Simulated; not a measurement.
Cartesian coordinates in Å:
```
F 2.115 -0.146 0.397
C 1.047 -0.928 0.167
C -0.147 -0.392 -0.040
Si -0.368 1.473 -0.013
S -1.592 -1.334 -0.350
H 1.306 -1.981 0.177
H -1.809 1.747 -0.236
H 0.432 2.099 -1.094
H 0.050 2.020 1.300
H -1.034 -2.558 -0.307
```

The species carries charge 0 and has multiplicity 1.

Task: List the ωB97M-V/def2-TZVPP orbital energies in eV. (Best estimate.)

Result: Computed: Occupied: -2427.42, -1807.17, -678.20, -284.03, -282.38, -221.37, -164.50, -164.40, -164.27, -148.26, -102.38, -102.36, -102.36, -37.30, -25.82, -22.86, -19.90, -18.00, -17.32, -16.10, -16.07, -13.86, -12.71, -12.52, -12.20, -11.98, -11.53, -8.70. Lowest empty: 1.45, 2.04, 2.32, 2.65, 3.42, 3.59, 3.74, 4.04.

Wall time of a run on this molecule (10 atoms): wB97M-V/def2-TZVPP single point, 9 s. It ran on 4 threads of Arm Neoverse V2. The host was shared with other jobs. The program was a development build.
